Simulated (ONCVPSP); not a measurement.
## Fr ONCV: all-electron and pseudo phase curves

* Element: francium
* Generator: ONCVPSP 4.0.1
* Type: optimised norm-conserving Vanderbilt (ONCV)
* Functional: LDA (Perdew-Zunger)
* Relativity: scalar-relativistic
* Frozen core: [Xe] 4f14 5d10
* Valence charge: 9
* Reference configuration: 6s2 6p6 6d0.5 7s0.5
* Partial waves: 6s+7s: rc 3.25 bohr, ncon 4, nbas 9, qcut 4.6 1/bohr, 2 projectors; 6p: rc 3.75 bohr, ncon 4, nbas 7, qcut 3.3 1/bohr, 2 projectors, debl 0.9 Ha; 6d: rc 4.00 bohr, ncon 4, nbas 7, qcut 2.8 1/bohr, 3 projectors, debl 2.1 Ha
* Local potential: polynomial inside 2.80 bohr (lpopt 5, dvloc0 2 Ha)
* Core correction: Teter function, fcfact 5, rcfact 1.35

The phase is arctan(r·R′/R) of the radial function R(r), unwrapped; energies in Ha, scanned from -3 to 5 Ha. A pole is an energy at which the radial function vanishes at the test radius. The pseudo phase is shifted by a multiple of π to meet the all-electron one at the reference energy, and phase errors are pseudo minus all-electron; the curves can meet again beyond the range given. Levels narrower than the energy grid can be missing from the lists of poles. Where the grid stepped over a known ghost or core level, its pole and its step of π were put in at the level’s energy.

| channel | radius (bohr) | reference energy (Ha) | poles, all-electron | poles, pseudo | unbroken range about the reference energy with phases within 0.05 rad | phase error 1 Ha above the reference energy (rad) |
| --- | --- | --- | --- | --- | --- | --- |
| s | 3.31 | -0.09 | -1.01, 1.34, 4.82 | -1.01, 1.36 | below 2.4 | +0.001 |
| p | 3.82 | -0.46 | -0.39, 1.28, 3.89 | -0.39, 1.27, 3.55 | below 2.0 | -0.000 |
| d | 4.05 | -0.02 | -2.13, 0.30, 1.86, 4.28 | 0.30, 1.86, 4.28 | above -2.1 | -0.005 |

Phases in the s channel:

```
E (Ha)  all-electron  pseudo
 -2.98         1.416   1.416
 -2.76         1.407   1.407
 -2.54         1.397   1.397
 -2.32         1.384   1.384
 -2.10         1.368   1.368
 -1.88         1.347   1.347
 -1.66         1.315   1.315
 -1.44         1.255   1.256
 -1.22         1.004   1.004
 -1.00        -1.605  -1.605
 -0.78        -1.805  -1.805
 -0.56        -1.923  -1.922
 -0.34        -2.099  -2.099
 -0.12        -2.519  -2.519
  0.10        -3.529  -3.529
  0.32        -4.207  -4.207
  0.54        -4.450  -4.450
  0.76        -4.566  -4.565
  0.98        -4.635  -4.634
  1.20        -4.685  -4.683
  1.42        -4.726  -4.723
  1.64        -4.766  -4.761
  1.86        -4.809  -4.801
  2.08        -4.865  -4.850
  2.30        -4.955  -4.921
  2.52        -5.154  -5.054
  2.74        -5.895  -5.417
  2.96        -7.185  -6.628
  3.18        -7.536  -7.371
  3.40        -7.658  -7.580
  3.62        -7.721  -7.672
  3.84        -7.761  -7.724
  4.06        -7.789  -7.759
  4.28        -7.811  -7.784
  4.50        -7.830  -7.804
  4.72        -7.847  -7.820
  4.94        -7.862  -7.835
```

Time and hardware: the ONCVPSP run behind this took 5.7 s of wall time on one thread (processor not recorded).
